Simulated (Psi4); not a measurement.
Psi4 was given this input:
```
memory 2 GB

molecule {
-1 1
  C    -0.04236295    0.94301768    0.11643630
  C     1.46068694    0.70302549   -0.00366344
  Cl   -0.80766603   -0.77835367    0.01458756
  H    -0.36931829    1.35703846   -0.87902207
  H     1.94738318    1.68689299   -0.01568052
  H     1.83394692    0.15833098    0.87083844
  H     1.80836665    0.15349103   -0.90076143
}

set basis sto-3g

energy('tpss')
print_variables()
```

### Question
What is the computed total energy (Psi4 with TPSS/STO-3G)?

### Answer
-532.7299 Eh

### Question
What is the nuclear repulsion energy at this geometry (the same for any method and basis)?

### Answer
92.2287 Eh

### Question
What is the computed number of basis functions (TPSS/STO-3G)?

### Answer
23

The anion's highest occupied orbital lies above zero here (+0.278 Eh). STO-3G has no diffuse functions and confines the extra electron, so this level doesn't show whether the anion is bound. The total energy also depends strongly on the basis, mostly because a minimal basis describes all the electrons poorly, those of the cores included.
